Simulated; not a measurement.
Reaction (redistribution): `[SH][Al]([Cl])[Br]` + `[CH3][Ge][Br]` → `[CH3][Al]([SH])[Cl]` + `[Br][Ge][Br]`

Isolated molecules relaxed with PBE0-D4/def2-TZVP; ΔE leaves out vibrations. CCSD(T)/CBS adds triple-zeta CCSD(T) − MP2 to the extrapolated MP2 energy (def2 sets, frozen cores). Functionals use def2-TZVPP. B3LYP here is the variant with VWN-RPA as its local correlation; programs differ in this. For Br, Ge outer-core shells are correlated without core-valence functions, which leaves a few kJ/mol of doubt a bond. Scalar relativity is left out up to krypton. One conformer a species, not always the lowest.

| level | ΔE (kJ/mol) |
| --- | --- |
| B3LYP-D4 | -6.6 |
| B2PLYP | 0.1 |
| r2SCAN | -2.0 |
| CAM-B3LYP | -0.4 |

Question: What does CCSD(T)/CBS give? (Best estimate.)

Answer: Computed: +10.2 kJ/mol. The listed levels differ from it by -16.8, -10.1, -12.2, -10.6 kJ/mol.

Largest T1 diagnostic among the species: 0.011.

From BLYP to BHLYP (50 % exact exchange), in def2-TZVPP and without D4, ΔE moves by +17.7 kJ/mol. Leaving LDA and LC-ωPBE aside and taking each functional with its dispersion term where it has one, the values, not all of them listed here, spread over 22.5 kJ/mol, from BLYP-D4 to PBE-QIDH.

CCSD(T)/CBS has its own doubt, a few kJ/mol and more with outer-core shells, so smaller differences from it don't rank the levels.

Wall times of runs on species here (3 to 8 atoms): LC-wPBE/def2-TZVPP single point, 1.6 s on 4 threads; PBE0-D4/def2-TZVP vibrational analysis (4 runs), 14 s to 3.2 min each on 2 to 4 threads. They ran on AMD EPYC 7R13 or Arm Neoverse V1 (where recorded). Some hosts were shared, so the times are rough. The program was a development build.
